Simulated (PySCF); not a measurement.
Orbital gap (eV) of eight compounds of closed-shell metals: PBE beside ωB97X, computed with PySCF for isolated molecules in the bases named; differences from unrounded values. The eight are the first of their class met in an unordered collection, after screening for sound electronic states; none was chosen by its value. Each molecule has one DFT geometry for both levels.

```csv
molecule,basis,ωB97X,PBE,difference
"C2H4AlClO, SMILES [OH][Al]([CH]=C)[Cl]",def2-TZVP,11.41,4.96,-6.45
"Ga(Cl)2(OH)(OH2) (Cl2GaH3O2), SMILES O.[OH][Ga]([Cl])[Cl] (of its parts, which are bonded in the computed structure), neutral, multiplicity 1",def2-TZVP,12.40,5.35,-7.05
"Be(OH)(NMe2) (C2H7BeNO), SMILES C[N](C)[Be][OH]",def2-TZVP,9.94,4.02,-5.92
"Ga(F)2(OH)(OH2) (F₂GaH₃O₂), SMILES O.[OH][Ga]([F])[F] (of its parts, which are bonded in the computed structure), neutral, multiplicity 1",def2-TZVP,12.97,5.55,-7.43
"Ga(Me)2(NH2) (C2H8GaN), SMILES [CH3][Ga]([CH3])[NH2]",def2-TZVP,11.52,5.03,-6.49
"Mg(SeH)(GeH3) (GeH4MgSe), SMILES [GeH3][Mg][SeH]",def2-TZVPD,9.32,3.69,-5.63
"Al(H)(Me)2(OH2) (C₂H₉AlO), SMILES O.[AlH]([CH3])[CH3] (of its parts, which are bonded in the computed structure), neutral, multiplicity 1",def2-TZVP,11.18,4.46,-6.71
"Al(Cl)(Et)(NH2) (C2H7AlClN), SMILES C[CH2][Al]([NH2])[Cl]",def2-TZVP,11.83,5.25,-6.58
```

PBE lies below ωB97X in 8 and above it in 0 of the eight; the mean signed difference is -6.53 and the largest -7.43 eV.
